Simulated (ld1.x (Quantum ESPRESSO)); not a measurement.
## Logarithmic derivatives: Mg, ultrasoft

Mg (Z = 12), ultrasoft, made with ld1.x (Quantum ESPRESSO) 7.5 (PBE, scalar-relativistic). Core [He], reference 2s2 2p6 3s1.75 3p0.25. Waves: 2s (bound): rcut 1.10, rcutus 1.45 bohr; 3s (bound): rcut 1.10, rcutus 1.45 bohr; 2p (bound): rcut 1.05, rcutus 1.20 bohr; 3p (bound): rcut 1.05, rcutus 1.20 bohr; 3d channel at 0.4 Ry: rcut 1.10, rcutus 1.30 bohr; 3d channel at 2.75 Ry: rcut 1.10, rcutus 1.30 bohr. Local part: all-electron potential smoothed inside 1.30 bohr (lloc = -2). Core correction: a·sin(br)/r model core inside 1.20 bohr. Augmentation charge: PSQ, inside the norm-conserving radii.

The phase is arctan(r·u′/u) with u = r·R(r), unwrapped; energies in Ry, scanned from -8 to 5 Ry. A pole is an energy at which the radial function vanishes at the test radius. The pseudo phase is shifted by a multiple of π to meet the all-electron one at the reference energy, and phase errors are pseudo minus all-electron; the curves can meet again beyond the range given. Levels narrower than the energy grid can be missing from the lists of poles.

Q: For each channel, where are the poles, and over which energies does the pseudopotential scatter like the atom?

A:

```json
{"channel": "s", "radius (bohr)": "1.60", "reference energy (Ry)": "-0.37", "poles, all-electron": "-5.65", "poles, pseudo": "-5.65", "unbroken range about the reference energy with phases within 0.05 rad": "the whole range", "phase error 1 Ry above the reference energy (rad)": "-0.000"}
{"channel": "p", "radius (bohr)": "1.60", "reference energy (Ry)": "-0.11", "poles, all-electron": "-3.15", "poles, pseudo": "-3.15", "unbroken range about the reference energy with phases within 0.05 rad": "the whole range", "phase error 1 Ry above the reference energy (rad)": "+0.000"}
{"channel": "d", "radius (bohr)": "1.60", "reference energy (Ry)": "0.40", "poles, all-electron": "none", "poles, pseudo": "none", "unbroken range about the reference energy with phases within 0.05 rad": "the whole range", "phase error 1 Ry above the reference energy (rad)": "+0.000"}
```

Phases in the p channel:

```csv
E (Ry),all-electron,pseudo
-8.00,1.329,1.329
-7.76,1.324,1.324
-7.52,1.319,1.319
-7.28,1.313,1.313
-7.04,1.307,1.307
-6.80,1.300,1.300
-6.56,1.292,1.292
-6.32,1.283,1.283
-6.08,1.273,1.274
-5.84,1.262,1.262
-5.60,1.248,1.248
-5.36,1.232,1.232
-5.12,1.212,1.212
-4.88,1.185,1.185
-4.64,1.146,1.146
-4.40,1.087,1.087
-4.16,0.977,0.977
-3.92,0.703,0.703
-3.68,-0.276,-0.276
-3.44,-1.263,-1.263
-3.20,-1.540,-1.540
-2.96,-1.653,-1.653
-2.72,-1.716,-1.716
-2.48,-1.759,-1.759
-2.24,-1.792,-1.791
-2.00,-1.819,-1.819
-1.76,-1.843,-1.843
-1.52,-1.866,-1.866
-1.28,-1.889,-1.889
-1.04,-1.912,-1.912
-0.80,-1.936,-1.936
-0.56,-1.962,-1.962
-0.32,-1.990,-1.990
-0.08,-2.021,-2.021
0.16,-2.056,-2.056
0.40,-2.096,-2.096
0.64,-2.142,-2.142
0.88,-2.197,-2.197
1.12,-2.262,-2.262
1.36,-2.342,-2.342
1.60,-2.440,-2.440
1.84,-2.561,-2.560
2.08,-2.710,-2.709
2.32,-2.889,-2.888
2.56,-3.095,-3.093
2.80,-3.314,-3.312
3.04,-3.528,-3.525
3.28,-3.719,-3.716
3.52,-3.881,-3.878
3.76,-4.012,-4.010
4.00,-4.119,-4.116
4.24,-4.205,-4.202
4.48,-4.275,-4.273
4.72,-4.333,-4.331
4.96,-4.382,-4.380
```

Cost: the run behind this took 2.2 s on one thread (processor not recorded).
